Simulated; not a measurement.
Reactions of CH8O2Si2 (`C[SiH2]O[SiH2]O`).

Computed with an electronic-structure code on PBE0-D4/def2-TZVP structures; ΔE is electronic, products minus reactants. CCSD(T)/CBS is the MP2 limit (def2-TZVPP, def2-QZVPP) plus CCSD(T) − MP2 in def2-TZVPP, frozen cores. This one scheme is used for every species, atoms too. For atomizations the MP2-based limit and the directly extrapolated one differ by several kJ/mol either way, and by 10 to 25 for some Ge, Se and Sn compounds, so smaller differences from it don't rank the levels. DFT in def2-TZVPP. Open shells (•) are unrestricted, without spin–orbit coupling. Spin–orbit coupling would lower the free atoms: a little for C, O, Si. For Ga, Ge outer-core shells are correlated without core-valence functions, so the limit isn't a true one: a few kJ/mol of doubt a bond, and 10 to 20 or more in all where bonds break to atoms. Scalar relativity is left out up to krypton. One conformer a species, not always the lowest.

| reaction | CCSD(T)/CBS(def2) (kJ/mol) |
| --- | --- |
| `C[SiH2]O[SiH2]O` + `[NH2][GaH2]` → `C[SiH2][GaH][NH2]` + `O[SiH2]O` | 95 |
| `C[SiH2]O[SiH2]O` → `[CH3]`• + `O[SiH2]O[SiH2]`• | ? |
| `C[SiH2]O[SiH2]O` + `O[SiH2]O` → `O[SiH2]O[SiH2]O` + `C[SiH2]O` | 4 |
| `C[SiH2]O[SiH2]O` + `N[Si](O)(F)F` → `O[SiH2]N[Si](O)(F)F` + `C[SiH2]O` | ? |
| `C[SiH2]O[SiH2]O` + HCl → `C[SiH2]O[SiH2]Cl` + H₂O | -2 |
| `C[SiH2]O[SiH2]O` + H₂O → `O[SiH2]O[SiH2]O` + CH₄ | -109 |
| `C[SiH2]O[SiH2]O` + `C[NH][GeH3]` → `C[N]([GeH3])[SiH2]O` + `C[SiH2]O` | ? |
| `C[SiH2]O[SiH2]O` → C• + 8 H• + 2 O• + 2 Si• | 4820 |
| `C[SiH2]O[SiH2]O` + NH₃ → `C[SiH2]O[SiH2]N` + H₂O | 43 |
| `C[SiH2]O[SiH2]O` → `OC[SiH2][SiH2]O` | 351 |

**Question.** Fill in the missing values. (Best estimate.)

**Answer.** The calculation gave: `C[SiH2]O[SiH2]O` → `[CH3]`• + `O[SiH2]O[SiH2]`•: +407.3 kJ/mol; `C[SiH2]O[SiH2]O` + `N[Si](O)(F)F` → `O[SiH2]N[Si](O)(F)F` + `C[SiH2]O`: +57.0 kJ/mol; `C[SiH2]O[SiH2]O` + `C[NH][GeH3]` → `C[N]([GeH3])[SiH2]O` + `C[SiH2]O`: +53.3 kJ/mol.

Largest T1 diagnostic: 0.014, for `[NH2][GaH2]`.

Wall times of runs on species here (2 to 14 atoms): PBE0-D4/def2-TZVPP single point (19 runs), 0.2 to 7.5 s each on 2 to 4 threads, plus one NVIDIA H100 GPU for 2 of the runs; PBE0-D4/def2-TZVP vibrational analysis (15 runs), 0.8 s to 5.6 min each on 2 to 4 threads. They ran on various AMD EPYC, Arm Neoverse and Intel Xeon processors (where recorded). Some hosts and some GPUs were shared with other jobs. The program was a development build.
